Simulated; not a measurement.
Values are calculated unless marked as measured or tabulated.
Ionisation ladder of rhodium, from Rh to Rh21+. Each ion is in the ground configuration listed by NIST, and IE = E(next ion) - E(this ion). Level of theory: Dirac Kohn-Sham, PBE, spin-unpolarised, spherical densities, finite nucleus; open shells fill j = l - 1/2 first; Fermi nuclear charge, rms radius 4.4945 fm (a radial shooting solver on a logarithmic mesh with Libxc functionals).

[
 {"species": "Rh", "configuration": "[Kr] 4d8 5s1", "IE, Delta-SCF (eV)": "7.454", "-e(HOMO) (eV)": "4.294", "HOMO": "5s1/2", "IE, NIST (eV)": "7.459", "kind": "exp.", "error (eV)": "-0.005"},
 {"species": "Rh+", "configuration": "[Kr] 4d8", "IE, Delta-SCF (eV)": "19.298", "-e(HOMO) (eV)": "13.390", "HOMO": "4d5/2", "IE, NIST (eV)": "18.080", "kind": "semi-emp.", "error (eV)": "+1.218"},
 {"species": "Rh2+", "configuration": "[Kr] 4d7", "IE, Delta-SCF (eV)": "32.251", "-e(HOMO) (eV)": "25.508", "HOMO": "4d5/2", "IE, NIST (eV)": "31.060", "kind": "semi-emp.", "error (eV)": "+1.191"},
 {"species": "Rh3+", "configuration": "[Kr] 4d6", "IE, Delta-SCF (eV)": "46.651", "-e(HOMO) (eV)": "39.233", "HOMO": "4d5/2", "IE, NIST (eV)": "42", "kind": "theory", "error (eV)": "+4.651"},
 {"species": "Rh4+", "configuration": "[Kr] 4d5", "IE, Delta-SCF (eV)": "62.262", "-e(HOMO) (eV)": "54.269", "HOMO": "4d5/2", "IE, NIST (eV)": "63", "kind": "theory", "error (eV)": "-0.738"},
 {"species": "Rh5+", "configuration": "[Kr] 4d4", "IE, Delta-SCF (eV)": "79.565", "-e(HOMO) (eV)": "71.015", "HOMO": "4d3/2", "IE, NIST (eV)": "80", "kind": "theory", "error (eV)": "-0.435"},
 {"species": "Rh6+", "configuration": "[Kr] 4d3", "IE, Delta-SCF (eV)": "97.286", "-e(HOMO) (eV)": "88.274", "HOMO": "4d3/2", "IE, NIST (eV)": "97", "kind": "theory", "error (eV)": "+0.286"},
 {"species": "Rh7+", "configuration": "[Kr] 4d2", "IE, Delta-SCF (eV)": "115.88", "-e(HOMO) (eV)": "106.44", "HOMO": "4d3/2", "IE, NIST (eV)": "115", "kind": "theory", "error (eV)": "+0.8"},
 {"species": "Rh8+", "configuration": "[Kr] 4d1", "IE, Delta-SCF (eV)": "135.29", "-e(HOMO) (eV)": "125.46", "HOMO": "4d3/2", "IE, NIST (eV)": "135", "kind": "theory", "error (eV)": "+0.3"},
 {"species": "Rh9+", "configuration": "[Kr]", "IE, Delta-SCF (eV)": "207.70", "-e(HOMO) (eV)": "196.49", "HOMO": "4p3/2", "IE, NIST (eV)": "207.51", "kind": "semi-emp.", "error (eV)": "+0.2"},
 {"species": "Rh10+", "configuration": "[Ar] 3d10 4s2 4p5", "IE, Delta-SCF (eV)": "230.45", "-e(HOMO) (eV)": "218.99", "HOMO": "4p3/2", "IE, NIST (eV)": "228", "kind": "theory", "error (eV)": "+2.5"},
 {"species": "Rh11+", "configuration": "[Ar] 3d10 4s2 4p4", "IE, Delta-SCF (eV)": "253.68", "-e(HOMO) (eV)": "241.99", "HOMO": "4p3/2", "IE, NIST (eV)": "252", "kind": "theory", "error (eV)": "+1.6"},
 {"species": "Rh12+", "configuration": "[Ar] 3d10 4s2 4p3", "IE, Delta-SCF (eV)": "277.33", "-e(HOMO) (eV)": "265.44", "HOMO": "4p3/2", "IE, NIST (eV)": "277", "kind": "theory", "error (eV)": "+0.3"},
 {"species": "Rh13+", "configuration": "[Ar] 3d10 4s2 4p2", "IE, Delta-SCF (eV)": "307.32", "-e(HOMO) (eV)": "295.02", "HOMO": "4p1/2", "IE, NIST (eV)": "306", "kind": "theory", "error (eV)": "+1.3"},
 {"species": "Rh14+", "configuration": "[Ar] 3d10 4s2 4p1", "IE, Delta-SCF (eV)": "332.16", "-e(HOMO) (eV)": "319.69", "HOMO": "4p1/2", "IE, NIST (eV)": "331.6", "kind": "semi-emp.", "error (eV)": "+0.6"},
 {"species": "Rh15+", "configuration": "[Ar] 3d10 4s2", "IE, Delta-SCF (eV)": "391.79", "-e(HOMO) (eV)": "378.79", "HOMO": "4s1/2", "IE, NIST (eV)": "389.3", "kind": "theory", "error (eV)": "+2.5"},
 {"species": "Rh16+", "configuration": "[Ar] 3d10 4s1", "IE, Delta-SCF (eV)": "418.15", "-e(HOMO) (eV)": "404.87", "HOMO": "4s1/2", "IE, NIST (eV)": "416.0", "kind": "semi-emp.", "error (eV)": "+2.2"},
 {"species": "Rh17+", "configuration": "[Ar] 3d10", "IE, Delta-SCF (eV)": "739.13", "-e(HOMO) (eV)": "709.58", "HOMO": "3d5/2", "IE, NIST (eV)": "739", "kind": "theory", "error (eV)": "+0.1"},
 {"species": "Rh18+", "configuration": "[Ar] 3d9", "IE, Delta-SCF (eV)": "799.32", "-e(HOMO) (eV)": "768.96", "HOMO": "3d5/2", "IE, NIST (eV)": "794", "kind": "theory", "error (eV)": "+5.3"},
 {"species": "Rh19+", "configuration": "[Ar] 3d8", "IE, Delta-SCF (eV)": "861.13", "-e(HOMO) (eV)": "829.96", "HOMO": "3d5/2", "IE, NIST (eV)": "857", "kind": "theory", "error (eV)": "+4.1"},
 {"species": "Rh20+", "configuration": "[Ar] 3d7", "IE, Delta-SCF (eV)": "924.53", "-e(HOMO) (eV)": "892.57", "HOMO": "3d5/2", "IE, NIST (eV)": "921", "kind": "theory", "error (eV)": "+3.5"},
 {"species": "Rh21+", "configuration": "[Ar] 3d6", "IE, Delta-SCF (eV)": "989.49", "-e(HOMO) (eV)": "956.75", "HOMO": "3d5/2", "IE, NIST (eV)": "984", "kind": "theory", "error (eV)": "+5.5"}
]

Reference values: NIST Atomic Spectra Database (exp. = measured, semi-emp. = semi-empirical, theory = theoretical value adopted there). The ionisation energy per charge of the ion left behind rises most, in proportion, at Rh17+ ([Ar] 3d10), from 24.597 to 41.063 eV. Against the entries that are not theoretical the mean signed error is +1.9 % and the largest +6.7 %. Spin polarisation and multiplet splitting are left out, so open shells lie too high by an amount that depends on their filling.

Beside tabulated values, note that spin-unpolarised runs miss the spin-polarisation part of the exchange energy of open shells.

Time and hardware: 23 timed runs behind this took 0.07 to 0.12 s of wall time each (median 0.08 s), on one thread (processor not recorded).
